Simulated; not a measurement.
Species: Nd4+. Configuration: [Xe] 4f1 6s1 (not the ground configuration).

All-electron calculation, scalar-relativistic Kohn-Sham, PBE, spin-unpolarised, spherical densities, finite nucleus; Fermi nuclear charge, rms radius 4.9123 fm. Program: a radial shooting solver on a logarithmic mesh with Libxc functionals.

Energy parts (hartree):
total: -9619.6819
kinetic: 10238.1314
electron-nucleus: -23234.5075
Hartree: 3596.3450
exchange-correlation: -219.6508

Orbitals (lengths in bohr, moments of r in powers of bohr; <r^-3> diverges for s and p1/2; r(max) is where P^2 peaks):
orbital  occ.  eigenvalue (hartree)   r(max)  <r^-3>
1s          2             -1597.154  0.01510       -
2s          2             -260.3627  0.08551       -
2p          6             -233.0037  0.06893    9013
3s          2             -58.48609   0.2438       -
3p          6             -49.85746   0.2388    1834
3d         10             -37.87811   0.1962   250.2
4s          2             -13.53980   0.5634       -
4p          6             -10.68728   0.5872   408.9
4d         10              -6.62361   0.6127   46.99
4f          1              -2.24186   0.6227   6.660
5s          2              -3.31241    1.263       -
5p          6              -2.52503    1.395   72.92
5d          0              -1.49080    1.714   6.179
5f          0              -0.69027    2.943  0.4973
6s          1              -1.20819    2.763       -
6p          0              -0.98333    3.151   16.70
7s          0              -0.61934    5.190       -

The highest occupied level is 6s at -32.876 eV. The configuration is held as typed, so some empty levels lie below it. The electron density at the nucleus is 4.725e+05 e/bohr^3 (large components only). Summed over all electrons, <r^2> = 40.71 bohr^2, which gives a Langevin (diamagnetic) susceptibility term of -32.2 x 10^-6 cm^3/mol.

Timing: the calculation behind this took 0.08 s of wall time on one thread (processor not recorded).
